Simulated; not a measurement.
Species: the gallium ion Ga3+. Configuration: [Ar] 3d9 4s1 (not the ground configuration).

All-electron calculation, Dirac Kohn-Sham, PBE, spin-unpolarised, spherical densities, point nucleus; open shells fill j = l - 1/2 first. Program: a radial shooting solver on a logarithmic mesh with Libxc functionals.

Energy parts (hartree):
| part | energy |
|---|---|
| total | -1941.20282 |
| kinetic | 1979.92871 |
| electron-nucleus | -4640.32562 |
| Hartree | 793.46617 |
| exchange-correlation | -74.27207 |

Orbitals (lengths in bohr, moments of r in powers of bohr; r(90%) holds 90 % of the orbital's charge):
| orbital | occ. | eigenvalue (hartree) | r(90%) | <r^2> | small-component weight |
|---|---|---|---|---|---|
| 1s1/2 | 2 | -377.4659 | 0.0868 | 0.003178 | 1.25e-02 |
| 2s1/2 | 2 | -48.01453 | 0.337 | 0.05591 | 2.41e-03 |
| 2p1/2 | 2 | -42.68998 | 0.308 | 0.04356 | 2.40e-03 |
| 2p3/2 | 4 | -41.67384 | 0.313 | 0.04507 | 2.36e-03 |
| 3s1/2 | 2 | -7.02659 | 0.968 | 0.4832 | 5.52e-04 |
| 3p1/2 | 2 | -5.29980 | 1.02 | 0.5192 | 5.04e-04 |
| 3p3/2 | 4 | -5.16384 | 1.04 | 0.5351 | 4.92e-04 |
| 3d3/2 | 4 | -2.25684 | 1.26 | 0.7110 | 3.73e-04 |
| 3d5/2 | 5 | -2.23836 | 1.27 | 0.7195 | 3.69e-04 |
| 4s1/2 | 1 | -1.44813 | 2.77 | 4.067 | 8.63e-05 |
| 4p1/2 | 0 | -1.09312 | 3.22 | 5.407 | 6.67e-05 |
| 4p3/2 | 0 | -1.08037 | 3.25 | 5.525 | 6.57e-05 |
| 4d3/2 | 0 | -0.61419 | 4.60 | 10.99 | 3.91e-05 |
| 4d5/2 | 0 | -0.61290 | 4.61 | 11.04 | 3.91e-05 |

The highest occupied level is 4s1/2 at -39.406 eV. Summed over all electrons, <r^2> = 15.04 bohr^2, which gives a Langevin (diamagnetic) susceptibility term of -11.9 x 10^-6 cm^3/mol.

Timing: the calculation behind this took 0.11 s (wall time) on one thread (processor not recorded).
